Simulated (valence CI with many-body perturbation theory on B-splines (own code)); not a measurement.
Forbidden lines of Rg30+

Level of theory: valence CI with perturbative core correlation (CI+MBPT): three valence electrons over a frozen Dirac-Fock core [Xe] 4f14 5d10, radial functions for each j: 7 s, 7 p, 7 d, 7 f, 4 g, 2 h, with the one-electron correlation potential Σ1 (screened to all orders), the two-electron term Σ2, the three-electron term Σ3, Breit, model QED; selected single and double excitations, second order for the rest, scaled by the run's own slope (own B-spline code, finite nucleus).

No measured spectrum was set against this ion. As an estimate, large intervals hold to a few tenths of a per cent, small ones and those within an open d or f shell to about a per cent. Excitations out of the core, of the other parity, are not computed and may begin above about 158 eV (a cautious bound); beyond it only levels of the ground parity were kept, without lifetimes. The start configuration was taken from a lighter ion of the sequence.

Lines 1 to 50 of 120 in falling wavelength, among levels below 1270300 cm⁻¹, chosen from the decays that carry over 1 % of a level's rate. Wavelengths and rates use the calculated energies. Electric multipoles are in the length gauge, E1 and E2 with the static RPA response of the core. S is in atomic units (e²a₀⁴ for E2 and M2, e²a₀⁶ for E3), for M1 in squared Bohr magnetons. Weak lines are less certain than strong ones. Lines between different terms over intervals too small for the method are left out, as are lines whose strength nearly cancels. Where a level lies close to another of its J and parity, the split of strength between their lines is uncertain.

Levels are named by their leading jj configuration (3d3/2^4 stands for four electrons in 3d with j = 3/2), which in mixed levels can hold well under half, so a name can repeat and another be missing. Letters in brackets count levels of one name in rising energy.

| λ vac (Å) | Upper | Lower | Type | A (s⁻¹) | S (a.u.) |
| --- | --- | --- | --- | --- | --- |
| 12360 | (5f5/2^2 5f7/2) J=9/2 [b] | (5f5/2^2 5f7/2) J=11/2 [b] | M1 | 3.77e+00 | 2.63e+00 |
| 8912 | (5f5/2^2 5f7/2) J=7/2 [a] | (5f5/2^2 5f7/2) J=9/2 [a] | M1 | 1.99e+01 | 4.18e+00 |
| 7381 | (5f5/2^2 5f7/2) J=15/2 | (5f5/2^2 5f7/2) J=13/2 | M1 | 2.33e+01 | 5.56e+00 |
| 5868 | (5f5/2^3) J=5/2 | (5f5/2^3) J=3/2 | M1 | 4.43e+00 | 1.99e-01 |
| 5318 | (5f5/2^2 5f7/2) J=9/2 [b] | (5f5/2^2 5f7/2) J=7/2 [b] | M1 | 9.77e+01 | 5.45e+00 |
| 4696 | (5f5/2^2 5f7/2) J=1/2 | (5f5/2^2 5f7/2) J=3/2 [a] | M1 | 6.33e+01 | 4.86e-01 |
| 4652 | (5f5/2^2 5f7/2) J=3/2 [b] | (5f5/2^2 5f7/2) J=3/2 [a] | M1 | 8.48e+01 | 1.27e+00 |
| 4537 | (5f5/2^2 5f7/2) J=3/2 [b] | (5f5/2^2 5f7/2) J=5/2 [a] | M1 | 2.82e+01 | 3.91e-01 |
| 4252 | (5f5/2^2 5f7/2) J=11/2 [b] | (5f5/2^2 5f7/2) J=13/2 | M1 | 2.02e+01 | 6.91e-01 |
| 4213 | (5f5/2 5f7/2^2) J=11/2 [b] | (5f5/2 5f7/2^2) J=9/2 [a] | M1 | 7.79e+01 | 2.59e+00 |
| 4186 | (5f5/2^2 5f7/2) J=13/2 | (5f5/2^2 5f7/2) J=11/2 [a] | M1 | 2.38e+02 | 9.05e+00 |
| 3659 | (5f5/2 5f7/2^2) J=17/2 | (5f5/2 5f7/2^2) J=15/2 | M1 | 1.13e+02 | 3.70e+00 |
| 3407 | (5f5/2 5f7/2^2) J=7/2 [b] | (5f5/2 5f7/2^2) J=9/2 [b] | M1 | 7.99e+01 | 9.38e-01 |
| 3065 | (5f5/2^2 5f7/2) J=11/2 [b] | (5f5/2^2 5f7/2) J=9/2 [a] | M1 | 6.85e+01 | 8.78e-01 |
| 2673 | (5f5/2 5f7/2^2) J=7/2 [b] | (5f5/2^2 5f7/2) J=7/2 [c] | M1 | 3.71e+02 | 2.10e+00 |
| 2618 | (5f5/2^2 5f7/2) J=7/2 [c] | (5f5/2^2 5f7/2) J=9/2 [b] | M1 | 7.80e+01 | 4.15e-01 |
| 2588 | (5f5/2^2 5f7/2) J=5/2 [a] | (5f5/2^3) J=5/2 | M1 | 2.27e+02 | 8.76e-01 |
| 2552 | (5f5/2^2 5f7/2) J=3/2 [a] | (5f5/2^3) J=5/2 | M1 | 1.28e+02 | 3.15e-01 |
| 2470 | (5f5/2 5f7/2^2) J=13/2 [b] | (5f5/2 5f7/2^2) J=13/2 [a] | M1 | 9.38e+01 | 7.34e-01 |
| 2456 | (5f5/2^2 5f7/2) J=9/2 [b] | (5f5/2^2 5f7/2) J=9/2 [a] | M1 | 1.23e+02 | 6.77e-01 |
| 2435 | (5f5/2^2 5f7/2) J=7/2 [a] | (5f5/2^3) J=5/2 | M1 | 7.20e+01 | 3.08e-01 |
| 2407 | (5f5/2 5f7/2^2) J=7/2 [a] | (5f5/2^2 5f7/2) J=5/2 [b] | M1 | 7.58e+01 | 3.13e-01 |
| 2391 | (5f5/2 5f7/2^2) J=11/2 [a] | (5f5/2^2 5f7/2) J=11/2 [b] | M1 | 2.06e+02 | 1.25e+00 |
| 2319 | (5f5/2^3) J=5/2 | (5f5/2^3) J=9/2 | E2 | 5.63e-01 | 2.02e-01 |
| 2278 | (5f5/2 6s^2) J=5/2 [a] | (5f5/2 5f7/2^2) J=3/2 [b] | M1 | 4.20e+02 | 1.10e+00 |
| 2252 | (5f5/2 5f7/2^2) J=7/2 [b] | (5f5/2 5f7/2^2) J=7/2 [a] | M1 | 2.94e+02 | 9.97e-01 |
| 2168 | (5f5/2 5f7/2^2) J=3/2 [a] | (5f5/2^2 5f7/2) J=3/2 [b] | M1 | 1.04e+02 | 1.58e-01 |
| 2162 | (5f5/2 5f7/2^2) J=9/2 [b] | (5f5/2^2 5f7/2) J=9/2 [b] | M1 | 1.14e+03 | 4.26e+00 |
| 2146 | (5f5/2 5f7/2^2) J=3/2 [a] | (5f5/2^2 5f7/2) J=5/2 [b] | M1 | 4.25e+02 | 6.23e-01 |
| 2129 | (5f5/2 5f7/2^2) J=13/2 [a] | (5f5/2^2 5f7/2) J=13/2 | M1 | 7.95e+02 | 3.98e+00 |
| 2110 | (5f5/2^2 5f7/2) J=11/2 [b] | (5f5/2^2 5f7/2) J=11/2 [a] | M1 | 5.69e+01 | 2.38e-01 |
| 2060 | (5f5/2^2 5f7/2) J=7/2 [c] | (5f5/2^2 5f7/2) J=5/2 [b] | M1 | 8.50e+02 | 2.20e+00 |
| 2045 | (5f5/2 5f7/2 6s) J=7/2 [a] | (5f5/2^2 6s) J=5/2 | M1 | 1.99e+03 | 5.05e+00 |
| 2008 | (5f5/2 5f7/2^2) J=9/2 [c] | (5f5/2 5f7/2^2) J=7/2 [a] | M1 | 6.13e+02 | 1.84e+00 |
| 2000 | (5f5/2 5f7/2^2) J=7/2 [a] | (5f5/2^2 5f7/2) J=7/2 [b] | M1 | 2.25e+02 | 5.33e-01 |
| 1981 | (5f5/2 5f7/2^2) J=15/2 | (5f5/2^2 5f7/2) J=15/2 | M1 | 1.86e+03 | 8.57e+00 |
| 1932 | (5f5/2^2 5f7/2) J=7/2 [b] | (5f5/2^3) J=5/2 | M1 | 3.61e+03 | 7.72e+00 |
| 1912 | (5f5/2 5f7/2^2) J=11/2 [b] | (5f5/2^2 5f7/2) J=9/2 [b] | M1 | 7.89e+02 | 2.45e+00 |
| 1908 | (5f5/2 5f7/2^2) J=9/2 [c] | (5f5/2 5f7/2^2) J=9/2 [a] | M1 | 2.52e+02 | 6.48e-01 |
| 1824 | (5f5/2 5f7/2^2) J=5/2 [a] | (5f5/2^2 5f7/2) J=3/2 [b] | M1 | 5.28e+02 | 7.13e-01 |
| 1802 | (5f5/2^2 5f7/2) J=9/2 [b] | (5f5/2^2 5f7/2) J=11/2 [a] | M1 | 1.70e+01 | 3.68e-02 |
| 1796 | (5f5/2^2 5f7/2) J=5/2 [a] | (5f5/2^3) J=3/2 | M1 | 2.93e+03 | 3.78e+00 |
| 1778 | (5f5/2^2 5f7/2) J=3/2 [a] | (5f5/2^3) J=3/2 | M1 | 2.76e+03 | 2.30e+00 |
| 1754 | (5f5/2^2 5f7/2) J=7/2 [c] | (5f5/2^2 5f7/2) J=7/2 [b] | M1 | 4.40e+02 | 7.05e-01 |
| 1737 | (5f5/2 5f7/2 6s) J=11/2 [a] | (5f5/2^2 6s) J=9/2 | M1 | 4.93e+03 | 1.15e+01 |
| 1722 | (5f5/2 5f7/2^2) J=9/2 [a] | (5f5/2^2 5f7/2) J=7/2 [a] | M1 | 1.91e+03 | 3.61e+00 |
| 1718 | (5f5/2^2 5f7/2) J=11/2 [a] | (5f5/2^3) J=9/2 | M1 | 6.02e+03 | 1.36e+01 |
| 1677 | (5f7/2^3) J=15/2 | (5f5/2 5f7/2^2) J=15/2 | M1 | 2.72e+03 | 7.60e+00 |
| 1661 | (5f5/2^2 5f7/2) J=5/2 [b] | (5f5/2^3) J=5/2 | M1 | 2.07e+03 | 2.11e+00 |
| 1655 | (5f5/2 5f7/2^2) J=11/2 [b] | (5f5/2^2 5f7/2) J=11/2 [b] | M1 | 2.52e+03 | 5.08e+00 |

Time and hardware: the run behind this took 2.2 min (wall time) on one thread of Intel Xeon at 2.3 GHz. The host was shared with other jobs.
